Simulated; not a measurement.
Hf V, 68 electrons, occupied as [Xe] 4f14.

Calculated with a radial shooting solver on a logarithmic mesh with Libxc functionals: scalar-relativistic Kohn-Sham, AM05, spin-polarised, spherical densities, finite nucleus; Fermi nuclear charge, rms radius 5.347 fm.

Energy parts (eV):
total: -409930.81
kinetic: 448919.63
electron-nucleus: -1008583.68
Hartree: 157836.49
exchange-correlation: -8103.24

Orbitals (lengths in bohr, moments of r in powers of bohr; <r^-3> diverges for s and p1/2; r(max) is where P^2 peaks; r(90%) holds 90 % of the orbital's charge):
| orbital | occ. | eigenvalue (eV) | <r^2> | r(max) | r(90%) | <r^-3> |
|---|---|---|---|---|---|---|
| 1s | 2 | -65254.19 | 0.0004957 | 0.01191 | 0.0345 | - |
| 2s | 2 | -11196.04 | 0.007650 | 0.06812 | 0.125 | - |
| 2p | 6 | -9840.995 | 0.006288 | 0.05569 | 0.117 | 17760 |
| 3s | 2 | -2582.286 | 0.04985 | 0.1923 | 0.306 | - |
| 3p | 6 | -2177.331 | 0.05046 | 0.1899 | 0.312 | 3917 |
| 3d | 10 | -1696.918 | 0.04189 | 0.1546 | 0.294 | 509.8 |
| 4s | 2 | -552.4854 | 0.2480 | 0.4375 | 0.673 | - |
| 4p | 6 | -419.5621 | 0.2823 | 0.4584 | 0.725 | 900.5 |
| 4d | 10 | -247.6417 | 0.3328 | 0.4711 | 0.805 | 99.30 |
| 4f | 14 | -58.0504 | 0.5725 | 0.4541 | 1.13 | 15.66 |
| 5s | 2 | -107.9544 | 1.417 | 1.013 | 1.61 | - |
| 5p | 6 | -75.7942 | 1.914 | 1.150 | 1.89 | 126.5 |
| 5d | 0 | -38.6934 | 3.692 | 1.513 | 2.69 | 7.893 |
| 6s | 0 | -34.7725 | 7.497 | 2.409 | 3.67 | - |

The highest occupied level is 4f at -58.050 eV. The electron density at the nucleus is 1.278e+06 e/bohr^3 (large components only). Summed over all electrons, <r^2> = 28.73 bohr^2, which gives a Langevin (diamagnetic) susceptibility term of -22.8 x 10^-6 cm^3/mol.

Time and hardware: the run behind this needed 0.3 s of wall time on one thread (processor not recorded).
